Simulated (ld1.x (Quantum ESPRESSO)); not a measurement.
**PBE PAW dataset for N, fully relativistic all-electron reference.**

ld1.x (Quantum ESPRESSO) 7.5 input, shortened:

```
&input
   title='N', zed=7., rel=2, dft='PBE', iswitch=3,
   config='[He] 2s1.5 2p3.5 3d-2', rel_dist='average'
 /
 &inputp
   pseudotype=3, lpaw=.true., tm=.true., lloc=-2, rcloc=0.90,
   nlcc=.true., new_core_ps=.true., rcore=1.00,
   which_augfun='BESSEL', rmatch_augfun=0.55
 /
6
2S  1  0   1.50   0.00  0.90  1.00  0.0
2S  1  0   0.00   2.30  0.90  1.00  0.0
2P  2  1   3.50   0.00  1.05  1.20  0.0
2P  2  1   0.00   2.45  1.05  1.20  0.0
3D  3  2  -2.00   0.35  0.75  0.95  0.0
3D  3  2  -2.00   2.85  0.75  0.95  0.0
 &test
   configts(1)='2s1.5 2p3.5'
 /
```

Open shells are filled in proportion to 2j + 1 (rel_dist='average').

Results:

```
Configuration tests : test run stopped at test 3 of 7 (negative rho)
```

The ghost test of this file was not conclusive.

Generation and tests took about 1.1 s on one core of a shared server CPU.
